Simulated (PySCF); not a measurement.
Dipole moment (D) of eight compounds of closed-shell metals: PBE beside M06-2X, computed with PySCF for isolated molecules in the bases named; differences from unrounded values. The eight are the first of their class met in an unordered collection, after screening for sound electronic states; none was chosen by its value, except that the dipole had to exceed 0.05 D. Each molecule has one DFT geometry for both levels.

| molecule | basis | M06-2X | PBE | difference |
|---|---|---|---|---|
| CH3ClSZn, SMILES [Zn]([Cl])[S]C | def2-TZVP | 2.03 | 2.13 | 0.10 |
| CH6GeZn, SMILES [CH3][Zn][GeH3] | def2-TZVPD | 1.06 | 1.12 | 0.07 |
| Al(All)(Cl)(H) (C3H6AlCl), SMILES C=C[CH2][AlH][Cl] | def2-TZVP | 2.25 | 2.17 | -0.09 |
| Ga(Cl)2(SiH3) (Cl2GaH3Si), SMILES [SiH3][Ga]([Cl])[Cl] | def2-TZVP | 2.93 | 2.73 | -0.20 |
| Al(H)(Me)(NCO) (C₂H₄AlNO), SMILES [CH3][AlH][N]=C=O | def2-TZVP | 2.80 | 2.59 | -0.21 |
| C3H6AlFO, SMILES C=C[CH2][Al]([OH])[F] | def2-TZVP | 0.91 | 0.92 | 0.01 |
| AlGe2H7, SMILES [GeH3][AlH][GeH3] | def2-TZVP | 0.44 | 0.36 | -0.08 |
| Al(Me)(vinyl)(OH) (C3H7AlO), SMILES C=[CH][Al]([CH3])[OH] | def2-TZVP | 1.32 | 1.18 | -0.14 |

PBE lies below M06-2X in 5 and above it in 3 of the eight; the mean signed difference is -0.07 and the largest -0.21 D.
